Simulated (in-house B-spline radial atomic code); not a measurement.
Inner levels of mendelevium as electrons are removed. A shift is the extra binding of the orbital against the neutral atom ([Rn] 5f5/2(6) 5f7/2(7) 7s2). The density at the nucleus is averaged over the nuclear charge. Computed with a radial B-spline atomic code at the basis-set limit: Dirac-Hartree-Fock, jj configuration that fills j = l - 1/2 first, finite nuclei.

A number in brackets counts the electrons of a j subshell.

```json
{"ion": "Md79+", "configuration": "[Ar] 3d3/2(4)", "shift of 2p1/2 (eV)": "6585.64", "shift of 1s1/2 (eV)": "6707.25", "shift of 2p3/2 (eV)": "6486.37", "radius of 2p1/2 (bohr)": "0.038633", "radius of 1s1/2 (bohr)": "0.011809", "radius of 2p3/2 (bohr)": "0.049864", "Σ<r²> (bohr²)": "0.22622", "change of density at nucleus (bohr⁻³)": "-112411"}
{"ion": "Md80+", "configuration": "[Ar] 3d3/2(3)", "shift of 2p1/2 (eV)": "?", "shift of 1s1/2 (eV)": "?", "shift of 2p3/2 (eV)": "?", "radius of 2p1/2 (bohr)": "?", "radius of 1s1/2 (bohr)": "?", "radius of 2p3/2 (bohr)": "?", "Σ<r²> (bohr²)": "?", "change of density at nucleus (bohr⁻³)": "?"}
{"ion": "Md81+", "configuration": "[Ar] 3d3/2(2)", "shift of 2p1/2 (eV)": "7108.95", "shift of 1s1/2 (eV)": "7255.73", "shift of 2p3/2 (eV)": "7011.4", "radius of 2p1/2 (bohr)": "0.038567", "radius of 1s1/2 (bohr)": "0.011809", "radius of 2p3/2 (bohr)": "0.049777", "Σ<r²> (bohr²)": "0.19401", "change of density at nucleus (bohr⁻³)": "-100881"}
{"ion": "Md82+", "configuration": "[Ar] 3d3/2(1)", "shift of 2p1/2 (eV)": "?", "shift of 1s1/2 (eV)": "?", "shift of 2p3/2 (eV)": "?", "radius of 2p1/2 (bohr)": "?", "radius of 1s1/2 (bohr)": "?", "radius of 2p3/2 (bohr)": "?", "Σ<r²> (bohr²)": "?", "change of density at nucleus (bohr⁻³)": "?"}
{"ion": "Md83+", "configuration": "[Ne] 3s2 3p6", "shift of 2p1/2 (eV)": "7641.52", "shift of 1s1/2 (eV)": "7815.04", "shift of 2p3/2 (eV)": "7545.68", "radius of 2p1/2 (bohr)": "0.038499", "radius of 1s1/2 (bohr)": "0.011809", "radius of 2p3/2 (bohr)": "0.049686", "Σ<r²> (bohr²)": "0.16314", "change of density at nucleus (bohr⁻³)": "-89022.8"}
{"ion": "Md84+", "configuration": "[Ne] 3s2 3p1/2(2) 3p3/2(3)", "shift of 2p1/2 (eV)": "?", "shift of 1s1/2 (eV)": "?", "shift of 2p3/2 (eV)": "?", "radius of 2p1/2 (bohr)": "?", "radius of 1s1/2 (bohr)": "?", "radius of 2p3/2 (bohr)": "?", "Σ<r²> (bohr²)": "?", "change of density at nucleus (bohr⁻³)": "?"}
{"ion": "Md85+", "configuration": "[Ne] 3s2 3p1/2(2) 3p3/2(2)", "shift of 2p1/2 (eV)": "8150.49", "shift of 1s1/2 (eV)": "8376.52", "shift of 2p3/2 (eV)": "8020.06", "radius of 2p1/2 (bohr)": "0.038435", "radius of 1s1/2 (bohr)": "0.011807", "radius of 2p3/2 (bohr)": "0.04964", "Σ<r²> (bohr²)": "0.12285", "change of density at nucleus (bohr⁻³)": "-75612"}
{"ion": "Md86+", "configuration": "[Ne] 3s2 3p1/2(2) 3p3/2(1)", "shift of 2p1/2 (eV)": "8407.53", "shift of 1s1/2 (eV)": "8660.39", "shift of 2p3/2 (eV)": "8259.48", "radius of 2p1/2 (bohr)": "0.038403", "radius of 1s1/2 (bohr)": "0.011806", "radius of 2p3/2 (bohr)": "0.049598", "Σ<r²> (bohr²)": "0.10313", "change of density at nucleus (bohr⁻³)": "-68802.4"}
{"ion": "Md87+", "configuration": "[Ne] 3s2 3p1/2(2)", "shift of 2p1/2 (eV)": "8666.27", "shift of 1s1/2 (eV)": "8946.35", "shift of 2p3/2 (eV)": "8500.38", "radius of 2p1/2 (bohr)": "0.038371", "radius of 1s1/2 (bohr)": "0.011804", "radius of 2p3/2 (bohr)": "0.049555", "Σ<r²> (bohr²)": "0.083678", "change of density at nucleus (bohr⁻³)": "-61923.2"}
{"ion": "Md88+", "configuration": "[Ne] 3s2 3p1/2(1)", "shift of 2p1/2 (eV)": "8945.36", "shift of 1s1/2 (eV)": "9299.19", "shift of 2p3/2 (eV)": "8778.57", "radius of 2p1/2 (bohr)": "0.038369", "radius of 1s1/2 (bohr)": "0.011802", "radius of 2p3/2 (bohr)": "0.049488", "Σ<r²> (bohr²)": "0.068864", "change of density at nucleus (bohr⁻³)": "-90826.4"}
{"ion": "Md89+", "configuration": "[Ne] 3s2", "shift of 2p1/2 (eV)": "9226.39", "shift of 1s1/2 (eV)": "9655.01", "shift of 2p3/2 (eV)": "9058.6", "radius of 2p1/2 (bohr)": "0.038334", "radius of 1s1/2 (bohr)": "0.011799", "radius of 2p3/2 (bohr)": "0.049421", "Σ<r²> (bohr²)": "0.054278", "change of density at nucleus (bohr⁻³)": "-120368"}
```

Task: Fill in the row of Md80+.

Result: shift of 2p1/2 (eV): 6846.14; shift of 1s1/2 (eV): 6980.14; shift of 2p3/2 (eV): 6747.73; radius of 2p1/2 (bohr): 0.0386; radius of 1s1/2 (bohr): 0.011809; radius of 2p3/2 (bohr): 0.049821; Σ<r²> (bohr²): 0.20994; change of density at nucleus (bohr⁻³): -106687.

Task: Fill in the row of Md82+.

Result: shift of 2p1/2 (eV): 7374.08; shift of 1s1/2 (eV): 7534.03; shift of 2p3/2 (eV): 7277.39; radius of 2p1/2 (bohr): 0.038533; radius of 1s1/2 (bohr): 0.011809; radius of 2p3/2 (bohr): 0.049732; Σ<r²> (bohr²): 0.17841; change of density at nucleus (bohr⁻³): -94992.7.

Task: Fill in the row of Md84+.

Result: shift of 2p1/2 (eV): 7895.15; shift of 1s1/2 (eV): 8094.74; shift of 2p3/2 (eV): 7782.12; radius of 2p1/2 (bohr): 0.038467; radius of 1s1/2 (bohr): 0.011808; radius of 2p3/2 (bohr): 0.049681; Σ<r²> (bohr²): 0.14285; change of density at nucleus (bohr⁻³): -82352.

Time and hardware: 12 timed runs behind this needed 0.15 to 2.8 s of wall time each (median 0.23 s), on one thread (processor not recorded).
